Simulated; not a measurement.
Relaxation of NbSe(OEt)3 (C6H15NbO3Se) with RKS r2SCAN-D4/def2-SVP.

```sh
$ dft run in.yaml --threads 4 --pin off --events-out ev --progress --plain --max-ram 6963MiB
```

```yaml
crystal:
  periodic: [false, false, false]
  atoms:
    - {symbol: Nb, position_ang: [-0.014690, -0.003530, -0.425680]}
    - {symbol: Se, position_ang: [0.046530, -0.024420, 1.909990]}
    - {symbol: O, position_ang: [1.470440, 0.934300, -0.769470]}
    - {symbol: C, position_ang: [2.749560, 1.451100, -0.649510]}
    - {symbol: C, position_ang: [3.526280, 0.646900, 0.394210]}
    - {symbol: H, position_ang: [3.253670, 1.399780, -1.630120]}
    - {symbol: H, position_ang: [2.681370, 2.508620, -0.342450]}
    - {symbol: H, position_ang: [4.547600, 1.009320, 0.471220]}
    - {symbol: H, position_ang: [3.031050, 0.739550, 1.362710]}
    - {symbol: H, position_ang: [3.534480, -0.407080, 0.104250]}
    - {symbol: O, position_ang: [-1.581450, 0.823900, -0.686390]}
    - {symbol: C, position_ang: [-2.653420, 1.677860, -0.486530]}
    - {symbol: C, position_ang: [-2.270090, 2.739200, 0.545920]}
    - {symbol: H, position_ang: [-2.923000, 2.151230, -1.446550]}
    - {symbol: H, position_ang: [-3.516290, 1.091080, -0.127650]}
    - {symbol: H, position_ang: [-3.076970, 3.455170, 0.674950]}
    - {symbol: H, position_ang: [-2.056170, 2.253830, 1.499860]}
    - {symbol: H, position_ang: [-1.370500, 3.260810, 0.208120]}
    - {symbol: O, position_ang: [0.038510, -1.762230, -0.752640]}
    - {symbol: C, position_ang: [-0.145600, -3.126490, -0.603080]}
    - {symbol: C, position_ang: [-1.213570, -3.380780, 0.462560]}
    - {symbol: H, position_ang: [-0.455170, -3.558350, -1.570710]}
    - {symbol: H, position_ang: [0.811600, -3.585590, -0.301280]}
    - {symbol: H, position_ang: [-1.399030, -4.446040, 0.568760]}
    - {symbol: H, position_ang: [-0.875240, -2.971260, 1.417060]}
    - {symbol: H, position_ang: [-2.139900, -2.876890, 0.172440]}
basis:
  gaussian: {orbitals: def2-SVP}
hamiltonian: {xc: r2scan, dispersion: d4}
scf: {lower_state_search: "off"}
output: {orbitals: {seedname: orbitals}}
relax: {f_tol: 0.03, max_steps: 70}
```

Run time 3 min (4 threads of Arm Neoverse V2 on a shared host).

Positions (Å) and forces (eV/Å) at steps 1, 2, 3, 4, 5, 6, 7, 10, 12, 13, 14 of 22:

```xyz
26
step=1 energy=-79489.9787 eV
Nb   -0.015   -0.004   -0.426    0.060   -0.020    3.769
Se    0.047   -0.024    1.910    0.007   -0.002    0.102
O     1.470    0.934   -0.769    1.752    1.357   -1.582
C     2.750    1.451   -0.650    0.909   -0.080    0.534
C     3.526    0.647    0.394   -0.434    0.361   -0.441
H     3.254    1.400   -1.630   -0.016    0.083   -0.084
H     2.681    2.509   -0.342    0.010    0.096   -0.075
H     4.548    1.009    0.471    0.478    0.142    0.051
H     3.031    0.740    1.363   -0.079   -0.055    0.265
H     3.534   -0.407    0.104    0.079   -0.275   -0.018
O    -1.581    0.824   -0.686   -2.082    0.874   -1.480
C    -2.653    1.678   -0.487   -0.342    0.807    0.566
C    -2.270    2.739    0.546   -0.131   -0.543   -0.442
H    -2.923    2.151   -1.447   -0.064   -0.054   -0.080
H    -3.516    1.091   -0.128   -0.091   -0.034   -0.071
H    -3.077    3.455    0.675   -0.355    0.349    0.074
H    -2.056    2.254    1.500    0.106   -0.048    0.264
H    -1.371    3.261    0.208    0.194    0.206   -0.029
O     0.039   -1.762   -0.753    0.224   -2.214   -1.581
C    -0.146   -3.126   -0.603   -0.507   -0.742    0.568
C    -1.214   -3.381    0.463    0.519    0.202   -0.450
H    -0.455   -3.558   -1.571    0.082   -0.025   -0.081
H     0.812   -3.586   -0.301    0.065   -0.056   -0.075
H    -1.399   -4.446    0.569   -0.113   -0.483    0.065
H    -0.875   -2.971    1.417   -0.008    0.094    0.243
H    -2.140   -2.877    0.172   -0.263    0.061   -0.012
26
step=2 energy=-79490.6723 eV
Nb   -0.010   -0.006   -0.229    0.018   -0.008    0.815
Se    0.052   -0.026    2.082    0.004   -0.002    0.119
O     1.493    0.947   -0.782   -0.373   -0.028   -0.607
C     2.785    1.458   -0.672    0.373   -0.104    0.593
C     3.548    0.662    0.381   -0.072    0.199   -0.278
H     3.278    1.404   -1.658    0.008    0.008   -0.060
H     2.714    2.521   -0.377    0.071    0.057   -0.064
H     4.578    1.024    0.470    0.192    0.033    0.053
H     3.045    0.746    1.353    0.002    0.025    0.066
H     3.563   -0.401    0.099    0.080   -0.078   -0.020
O    -1.604    0.837   -0.698    0.186   -0.289   -0.621
C    -2.678    1.706   -0.508   -0.069    0.354    0.602
C    -2.294    2.752    0.534   -0.150   -0.155   -0.272
H    -2.939    2.172   -1.474   -0.011    0.006   -0.060
H    -3.545    1.115   -0.162   -0.089    0.040   -0.060
H    -3.105    3.475    0.677   -0.121    0.149    0.061
H    -2.068    2.263    1.491   -0.016   -0.013    0.069
H    -1.391    3.284    0.204    0.025    0.111   -0.021
O     0.037   -1.789   -0.766    0.132    0.331   -0.624
C    -0.158   -3.162   -0.625   -0.251   -0.269    0.611
C    -1.212   -3.407    0.449    0.201   -0.036   -0.282
H    -0.465   -3.582   -1.598    0.001   -0.012   -0.059
H     0.804   -3.621   -0.335    0.008   -0.094   -0.063
H    -1.403   -4.480    0.569   -0.066   -0.181    0.057
H    -0.876   -2.987    1.407    0.021   -0.016    0.060
H    -2.149   -2.904    0.169   -0.103   -0.032   -0.015
26
step=3 energy=-79490.7734 eV
Nb   -0.006   -0.008   -0.096   -0.005    0.004   -0.184
Se    0.056   -0.029    2.218   -0.001    0.000   -0.037
O     1.486    0.919   -0.766   -0.189   -0.197    0.032
C     2.792    1.433   -0.670    0.274    0.082    0.170
C     3.621    0.683    0.362   -0.185   -0.023   -0.090
H     3.261    1.369   -1.669   -0.040   -0.019   -0.029
H     2.729    2.507   -0.409   -0.014   -0.017   -0.005
H     4.646    1.083    0.422   -0.050    0.027   -0.035
H     3.148    0.761    1.353    0.042   -0.003    0.020
H     3.677   -0.386    0.096    0.043    0.027    0.014
O    -1.576    0.845   -0.684    0.268   -0.067    0.024
C    -2.659    1.725   -0.507   -0.200    0.193    0.180
C    -2.349    2.807    0.518    0.108   -0.145   -0.101
H    -2.900    2.175   -1.487    0.035   -0.026   -0.032
H    -3.543    1.137   -0.193    0.021   -0.001   -0.007
H    -3.194    3.505    0.635   -0.001   -0.059   -0.033
H    -2.127    2.347    1.494   -0.015    0.037    0.023
H    -1.462    3.381    0.203   -0.048    0.022    0.017
O     0.018   -1.771   -0.751   -0.074    0.264    0.028
C    -0.183   -3.156   -0.623   -0.059   -0.278    0.175
C    -1.232   -3.481    0.432    0.075    0.170   -0.090
H    -0.487   -3.552   -1.609    0.004    0.043   -0.031
H     0.783   -3.631   -0.366   -0.009    0.020   -0.006
H    -1.391   -4.568    0.519    0.046    0.027   -0.036
H    -0.914   -3.087    1.409   -0.025   -0.035    0.020
H    -2.192   -3.006    0.168   -0.001   -0.047    0.014
26
step=4 energy=-79490.7859 eV
Nb   -0.006   -0.008   -0.103   -0.005    0.003   -0.116
Se    0.056   -0.030    2.209    0.001   -0.001    0.022
O     1.493    0.904   -0.768   -0.081   -0.112    0.011
C     2.797    1.428   -0.666    0.113    0.020    0.069
C     3.628    0.681    0.363   -0.058    0.006   -0.055
H     3.263    1.366   -1.666   -0.013   -0.003    0.003
H     2.725    2.501   -0.406   -0.010   -0.016    0.009
H     4.644    1.105    0.418   -0.015    0.003    0.000
H     3.162    0.748    1.358    0.012    0.003   -0.008
H     3.710   -0.385    0.092    0.010    0.031    0.004
O    -1.566    0.859   -0.686    0.139   -0.015    0.008
C    -2.657    1.731   -0.502   -0.069    0.087    0.072
C    -2.352    2.813    0.519    0.022   -0.048   -0.059
H    -2.899    2.177   -1.485    0.010   -0.010    0.002
H    -3.535    1.135   -0.189    0.020    0.000    0.008
H    -3.214    3.489    0.633    0.006   -0.017    0.001
H    -2.119    2.366    1.498   -0.009    0.009   -0.009
H    -1.482    3.411    0.198   -0.035   -0.008    0.007
O     0.001   -1.769   -0.753   -0.055    0.126    0.009
C    -0.190   -3.158   -0.619   -0.038   -0.107    0.071
C    -1.237   -3.486    0.432    0.036    0.046   -0.055
H    -0.490   -3.552   -1.607    0.004    0.012    0.003
H     0.780   -3.624   -0.362   -0.009    0.018    0.009
H    -1.372   -4.576    0.513    0.010    0.010   -0.001
H    -0.933   -3.093    1.415   -0.004   -0.013   -0.008
H    -2.206   -3.034    0.165    0.020   -0.022    0.003
26
step=5 energy=-79490.7995 eV
Nb   -0.007   -0.006   -0.164    0.011    0.008   -0.084
Se    0.053   -0.026    2.147    0.000   -0.002    0.051
O     1.532    0.821   -0.839   -0.048   -0.087   -0.003
C     2.799    1.408   -0.661    0.066    0.073    0.024
C     3.625    0.668    0.371   -0.029    0.011   -0.036
H     3.302    1.414   -1.644    0.027   -0.003   -0.018
H     2.649    2.461   -0.362    0.047    0.049    0.016
H     4.614    1.138    0.478    0.040    0.024    0.008
H     3.121    0.678    1.348   -0.010    0.003    0.038
H     3.770   -0.380    0.070    0.021   -0.037   -0.020
O    -1.511    0.938   -0.758    0.103   -0.002   -0.013
C    -2.639    1.740   -0.497   -0.104    0.022    0.034
C    -2.342    2.816    0.527    0.003   -0.032   -0.037
H    -2.961    2.181   -1.457   -0.011    0.025   -0.015
H    -3.453    1.080   -0.148   -0.075    0.021    0.021
H    -3.231    3.441    0.696   -0.043    0.023    0.012
H    -2.039    2.366    1.483    0.004   -0.010    0.035
H    -1.524    3.464    0.178    0.021    0.040   -0.022
O    -0.094   -1.758   -0.819   -0.053    0.081   -0.007
C    -0.206   -3.146   -0.611    0.036   -0.099    0.025
C    -1.247   -3.478    0.440    0.023    0.020   -0.034
H    -0.461   -3.606   -1.582   -0.017   -0.022   -0.016
H     0.786   -3.530   -0.315    0.020   -0.071    0.018
H    -1.328   -4.567    0.568    0.001   -0.043    0.009
H    -0.976   -3.028    1.407    0.007    0.009    0.032
H    -2.232   -3.089    0.143   -0.041   -0.001   -0.019
26
step=6 energy=-79490.7997 eV
Nb   -0.008   -0.004   -0.249    0.005    0.001    0.118
Se    0.049   -0.026    2.067    0.000    0.000   -0.093
O     1.586    0.743   -0.900    0.159    0.068    0.061
C     2.821    1.398   -0.647   -0.118    0.106   -0.159
C     3.655    0.659    0.374    0.089   -0.111    0.094
H     3.357    1.472   -1.615   -0.084   -0.002    0.103
H     2.606    2.432   -0.306    0.029   -0.124   -0.050
H     4.612    1.189    0.537   -0.121   -0.075   -0.009
H     3.119    0.592    1.338    0.074   -0.006   -0.103
H     3.880   -0.367    0.026   -0.024    0.143    0.057
O    -1.471    1.025   -0.817   -0.156    0.111    0.069
C    -2.640    1.759   -0.480   -0.048   -0.160   -0.163
C    -2.353    2.847    0.531    0.066    0.143    0.102
H    -3.040    2.191   -1.420    0.058   -0.082    0.108
H    -3.400    1.050   -0.089    0.103    0.104   -0.062
H    -3.280    3.406    0.759    0.146   -0.079   -0.020
H    -1.962    2.410    1.468   -0.047    0.081   -0.117
H    -1.603    3.559    0.135   -0.131   -0.113    0.075
O    -0.188   -1.764   -0.875   -0.013   -0.181    0.058
C    -0.223   -3.156   -0.594    0.151    0.049   -0.163
C    -1.268   -3.498    0.443   -0.139   -0.019    0.094
H    -0.431   -3.680   -1.550    0.043    0.083    0.108
H     0.786   -3.472   -0.255   -0.135    0.036   -0.053
H    -1.280   -4.589    0.623   -0.006    0.136   -0.007
H    -1.051   -2.984    1.397   -0.041   -0.060   -0.102
H    -2.274   -3.190    0.099    0.140   -0.050    0.055
26
step=7 energy=-79490.8089 eV
Nb   -0.007   -0.006   -0.202   -0.001    0.001   -0.058
Se    0.051   -0.028    2.109    0.001   -0.001    0.026
O     1.565    0.776   -0.862    0.063    0.020    0.040
C     2.815    1.406   -0.649   -0.056    0.005   -0.049
C     3.656    0.662    0.367    0.029   -0.017    0.008
H     3.329    1.454   -1.627   -0.015    0.002    0.028
H     2.633    2.447   -0.321    0.003   -0.029   -0.004
H     4.622    1.173    0.509   -0.018   -0.011    0.002
H     3.139    0.613    1.339    0.005    0.002   -0.018
H     3.855   -0.368    0.028   -0.004    0.024    0.005
O    -1.490    0.989   -0.779   -0.054    0.047    0.047
C    -2.646    1.752   -0.483    0.022   -0.054   -0.053
C    -2.355    2.846    0.523    0.003    0.037    0.008
H    -3.010    2.178   -1.436    0.009   -0.016    0.030
H    -3.431    1.070   -0.104    0.027    0.020   -0.008
H    -3.269    3.425    0.730    0.021   -0.012    0.000
H    -1.990    2.416    1.470   -0.006    0.004   -0.020
H    -1.588    3.536    0.136   -0.021   -0.018    0.007
O    -0.147   -1.764   -0.840   -0.011   -0.068    0.040
C    -0.214   -3.158   -0.599    0.033    0.046   -0.050
C    -1.266   -3.499    0.436   -0.030   -0.016    0.006
H    -0.436   -3.648   -1.565    0.010    0.014    0.030
H     0.784   -3.508   -0.273   -0.030    0.013   -0.006
H    -1.299   -4.588    0.599    0.000    0.018    0.002
H    -1.041   -3.008    1.396    0.000   -0.004   -0.016
H    -2.263   -3.169    0.101    0.021   -0.008    0.004
26
step=10 energy=-79490.8130 eV
Nb   -0.005   -0.007   -0.162    0.002   -0.001    0.037
Se    0.055   -0.031    2.150    0.000    0.000   -0.005
O     1.575    0.764   -0.815   -0.005    0.003   -0.022
C     2.809    1.421   -0.615    0.033    0.004    0.014
C     3.711    0.642    0.323   -0.035   -0.004   -0.009
H     3.283    1.544   -1.607   -0.012   -0.002    0.029
H     2.610    2.434   -0.216    0.009   -0.024   -0.005
H     4.662    1.178    0.471    0.001    0.000    0.000
H     3.225    0.513    1.303    0.014    0.003   -0.024
H     3.935   -0.355   -0.090   -0.008    0.023    0.005
O    -1.482    1.000   -0.729   -0.001   -0.005   -0.021
C    -2.653    1.737   -0.447   -0.020    0.028    0.016
C    -2.367    2.904    0.479    0.020   -0.031   -0.011
H    -3.064    2.089   -1.412    0.010   -0.010    0.030
H    -3.401    1.056    0.002    0.017    0.020   -0.007
H    -3.294    3.459    0.692   -0.002    0.001    0.000
H    -1.947    2.544    1.432   -0.011    0.011   -0.024
H    -1.645    3.598    0.019   -0.015   -0.019    0.006
O    -0.158   -1.766   -0.794    0.005    0.004   -0.019
C    -0.198   -3.159   -0.565   -0.014   -0.031    0.014
C    -1.312   -3.536    0.391    0.015    0.032   -0.010
H    -0.335   -3.652   -1.546    0.004    0.011    0.029
H     0.784   -3.481   -0.168   -0.025    0.005   -0.005
H    -1.319   -4.624    0.561   -0.001   -0.002    0.000
H    -1.173   -3.031    1.361   -0.004   -0.013   -0.024
H    -2.293   -3.243   -0.017    0.024   -0.004    0.005
26
step=12 energy=-79490.8152 eV
Nb   -0.003   -0.008   -0.152    0.001    0.000    0.037
Se    0.058   -0.032    2.160    0.000    0.000   -0.008
O     1.561    0.795   -0.803    0.004    0.005   -0.015
C     2.796    1.447   -0.585    0.042    0.018    0.018
C     3.716    0.620    0.292   -0.043   -0.016   -0.017
H     3.253    1.630   -1.576   -0.021   -0.008    0.051
H     2.599    2.435   -0.124    0.012   -0.054   -0.021
H     4.669    1.148    0.452   -0.005   -0.005   -0.001
H     3.248    0.436    1.274    0.020    0.007   -0.047
H     3.933   -0.354   -0.180   -0.013    0.052    0.023
O    -1.502    0.970   -0.715   -0.007    0.001   -0.015
C    -2.667    1.711   -0.415   -0.037    0.030    0.022
C    -2.350    2.921    0.445    0.035   -0.032   -0.022
H    -3.122    2.017   -1.376    0.022   -0.015    0.053
H    -3.389    1.045    0.097    0.041    0.039   -0.025
H    -3.271    3.482    0.669    0.006   -0.002   -0.002
H    -1.893    2.605    1.398   -0.020    0.015   -0.048
H    -1.649    3.595   -0.074   -0.039   -0.039    0.027
O    -0.122   -1.770   -0.783    0.003   -0.006   -0.015
C    -0.169   -3.161   -0.536   -0.006   -0.045    0.021
C    -1.338   -3.528    0.360    0.008    0.044   -0.020
H    -0.248   -3.668   -1.517    0.004    0.022    0.050
H     0.789   -3.473   -0.077   -0.053    0.016   -0.021
H    -1.355   -4.614    0.540   -0.002    0.007   -0.002
H    -1.253   -3.013    1.331   -0.004   -0.021   -0.045
H    -2.294   -3.238   -0.108    0.052   -0.015    0.023
26
step=13 energy=-79490.8164 eV
Nb   -0.003   -0.008   -0.144   -0.001    0.001   -0.004
Se    0.059   -0.032    2.167    0.000    0.000    0.001
O     1.553    0.812   -0.799   -0.007   -0.003   -0.007
C     2.788    1.459   -0.572    0.053    0.009    0.036
C     3.714    0.609    0.279   -0.045   -0.003   -0.031
H     3.239    1.668   -1.560   -0.017   -0.009    0.045
H     2.594    2.433   -0.083    0.011   -0.047   -0.021
H     4.669    1.132    0.444    0.000   -0.003   -0.001
H     3.254    0.401    1.259    0.015    0.008   -0.041
H     3.926   -0.352   -0.219   -0.010    0.046    0.021
O    -1.511    0.954   -0.710    0.006   -0.005   -0.007
C    -2.671    1.698   -0.401   -0.034    0.045    0.040
C    -2.340    2.924    0.430    0.024   -0.042   -0.035
H    -3.146    1.985   -1.358    0.020   -0.011    0.046
H    -3.381    1.041    0.139    0.036    0.035   -0.025
H    -3.256    3.490    0.660    0.003    0.001   -0.001
H    -1.865    2.628    1.380   -0.018    0.009   -0.041
H    -1.649    3.589   -0.116   -0.035   -0.034    0.025
O    -0.103   -1.771   -0.778    0.001    0.008   -0.006
C    -0.156   -3.159   -0.523   -0.019   -0.050    0.039
C    -1.347   -3.520    0.345    0.022    0.040   -0.034
H    -0.209   -3.674   -1.501    0.001    0.019    0.043
H     0.790   -3.468   -0.037   -0.047    0.014   -0.021
H    -1.370   -4.605    0.532   -0.003    0.002   -0.001
H    -1.287   -3.000    1.315   -0.001   -0.016   -0.039
H    -2.290   -3.232   -0.149    0.045   -0.013    0.021
26
step=14 energy=-79490.8174 eV
Nb   -0.002   -0.008   -0.146    0.001   -0.001    0.026
Se    0.060   -0.032    2.165   -0.001    0.000   -0.009
O     1.545    0.832   -0.796   -0.009   -0.008   -0.003
C     2.780    1.474   -0.552    0.065    0.018    0.028
C     3.714    0.595    0.261   -0.058   -0.010   -0.034
H     3.224    1.720   -1.535   -0.019   -0.010    0.051
H     2.587    2.430   -0.027    0.008   -0.058   -0.028
H     4.670    1.113    0.437    0.000   -0.002   -0.002
H     3.261    0.353    1.237    0.017    0.010   -0.046
H     3.923   -0.348   -0.273   -0.012    0.053    0.028
O    -1.524    0.936   -0.707    0.011   -0.004   -0.005
C    -2.678    1.682   -0.380   -0.049    0.051    0.036
C    -2.328    2.931    0.411    0.036   -0.049   -0.040
H    -3.183    1.945   -1.329    0.023   -0.012    0.053
H    -3.370    1.037    0.197    0.048    0.039   -0.034
H    -3.240    3.500    0.652    0.002    0.002   -0.002
H    -1.826    2.659    1.354   -0.022    0.010   -0.048
H    -1.654    3.583   -0.171   -0.042   -0.040    0.034
O    -0.080   -1.774   -0.776   -0.002    0.011   -0.003
C    -0.139   -3.160   -0.504   -0.019   -0.064    0.033
C    -1.361   -3.512    0.326    0.022    0.054   -0.038
H    -0.157   -3.687   -1.477    0.001    0.021    0.049
H     0.789   -3.461    0.020   -0.055    0.022   -0.028
H    -1.389   -4.596    0.524   -0.002    0.001   -0.002
H    -1.334   -2.982    1.293   -0.001   -0.020   -0.045
H    -2.286   -3.231   -0.204    0.053   -0.017    0.029
```

In the def2 sets Nb takes a core potential; there is no spin–orbit coupling. The relaxation made no stability test and no search for a lower SCF solution.
